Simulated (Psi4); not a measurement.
Psi4 was given this input:
```
memory 2 GB

molecule mol {
0 1
C     1.427456   -0.352530    0.804101
Se    0.018572    0.177668   -0.439477
C    -1.491744   -0.262468    0.717145
H     1.320476   -1.409446    1.036687
H     2.381536   -0.173149    0.317011
H     1.351604    0.247522    1.707869
H    -1.464083   -1.323538    0.953742
H    -2.402307   -0.025560    0.174512
H    -1.432956    0.333430    1.624923
}

set {
  basis 6-31g**
  reference rks
}

energy('cam-b3lyp')
print_variables()
```

### Question
Give the dipole moment at the level CAM-B3LYP/6-31G** (Psi4).

### Answer
1.72 D

### Question
What is the computed total energy (CAM-B3LYP/6-31G**)?

### Answer
-2481.037481 Ha

### Question
Give the nuclear repulsion energy at the level CAM-B3LYP/6-31G**.

### Answer
186.3433 Eh

### Question
Estimate the number of basis functions that CAM-B3LYP/6-31G** returns for this input.

### Answer
95
